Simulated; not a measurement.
Reactions of CH$_{8}$SiSn, SMILES `[SiH3][CH2][SnH3]`.

Calculated with an electronic-structure code (gas phase, PBE0-D4/def2-TZVP geometries, no zero-point term in ΔE). CBS: MP2 limit from def2 TZ/QZ plus the TZ coupled-cluster correction, frozen cores. This one scheme is used for every species. Open shells (•) are unrestricted, without spin–orbit coupling. def2 core potentials past Kr. For In, Se, Sn outer-core shells are correlated without core-valence functions, which leaves a few kJ/mol of doubt a bond. Scalar relativity is left out up to krypton. One conformer a species, not always the lowest.

| reaction | HF/CBS(def2) (kJ/mol) |
| --- | --- |
| `[SiH3][CH2][SnH3]` + `O[SiH3]` → `[SiH3]CO[SiH3]` + `[SnH4]` | 84 |
| `[SiH3][CH2][SnH3]` + HCl → `Cl[CH2][SnH3]` + SiH₄ | 71 |
| `[SiH3][CH2][SnH3]` + `O[SiH3]` → `[SiH3][O][SnH3]` + `C[SiH3]` | -68 |
| `[SiH3][CH2][SnH3]` → `[CH2][SiH3]`• + `[SnH3]`• | 180 |
| `[SiH3][CH2][SnH3]` + H₂O → `[OH][SnH3]` + `C[SiH3]` | -44 |
| `[SiH3][CH2][SnH3]` + `[AlH2][SH]` → `[AlH2][S][SnH3]` + `C[SiH3]` | -90 |
| `[SiH3][CH2][SnH3]` + `C[SeH]` → `C[Se][SnH3]` + `C[SiH3]` | -96 |
| `[SiH3][CH2][SnH3]` + `[OH][In]([Cl])[Cl]` → `[SiH3][O][In]([Cl])[Cl]` + `[CH3][SnH3]` | -122 |
| `[SiH3][CH2][SnH3]` + `C=CN[SiH2]Cl` → `C=CN([SiH3])[SiH2]Cl` + `[CH3][SnH3]` | -28 |
| `[SiH3][CH2][SnH3]` + `[OH][AlH][SiH3]` → `[SiH3]C[O][AlH][SiH3]` + `[SnH4]` | 93 |

Problem. Give the CCSD(T)/CBS values in the same order. (Estimate.)

Solution. The program gave: 108, 82, -46, 312, -21, -80, -87, -95, -34, 112 kJ/mol.

Largest T1 diagnostic: 0.015, for `[SnH3]`•.

Wall times of runs on species here (2 to 14 atoms): PBE0-D4/def2-TZVP relaxation (24 runs), 0.65 s to 1.9 min each on 2 to 4 threads, plus one NVIDIA H100 GPU for one of the runs; PBE0-D4/def2-TZVP vibrational analysis (22 runs), 0.8 s to 2.5 min each on 2 to 4 threads. They ran on various AMD EPYC and Arm Neoverse processors (where recorded). Some hosts and some GPUs were shared, so the times are rough. The program was a development build.
